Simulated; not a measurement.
Valence configurations of Hs II (all share [Rn]). Calculated with a radial shooting solver on a logarithmic mesh with Libxc functionals: scalar-relativistic Kohn-Sham, PBEsol, spin-polarised, spherical densities, finite nucleus; open shells are filled with parallel spins first (spin-orbit coupling, left out, can overturn this in heavy ions); Fermi nuclear charge, rms radius 5.97 fm (estimated from 0.836 A^(1/3) + 0.57 fm). Energies are relative to 5f14 6d5 7s2; eigenvalues in eV for spin up.

valence               E (eV)  moment (Bohr magnetons)    e(5f)    e(6d)    e(7p)    e(7s)
5f14 6d5 7s2           0.000                        5  -52.930  -15.274        -  -16.610
5f14 6d6 7s1           1.914                        5  -51.102  -14.099        -  -16.017
5f14 6d5 7s1.5 7p0.5   3.184                        6  -53.905  -16.206   -8.218  -17.448
5f14 6d4.5 7s2 7p0.5   4.021                        5  -54.942  -16.679   -8.305  -17.654
5f14 6d5 7s1 7p1       6.105                        7  -54.813  -17.077   -8.762  -18.208
5f14 6d4 7s2 7p1       8.379                        5  -56.951  -18.056   -8.998  -18.656
5f14 6d3.5 7s2 7p1.5  13.083                        5  -58.956  -19.406   -9.651  -19.621
5f14 6d5 7p2          15.679                        7  -56.767  -18.624   -9.674        -
5f14 6d3 7s2 7p2      18.137                        5  -60.960  -20.729  -10.269  -20.554
5f13 6d5 7s2 7p1      48.886                        7  -63.439  -19.553   -9.161  -19.242

NIST lists [Rn] 5f14 6d5 7s2 as the ground configuration; this level of theory agrees among the configurations tried. The energies are those of spherical high-spin densities, not of single terms.

Run times: 10 timed runs behind this needed 0.45 to 0.49 s of wall time each (median 0.47 s), on one thread (processor not recorded).
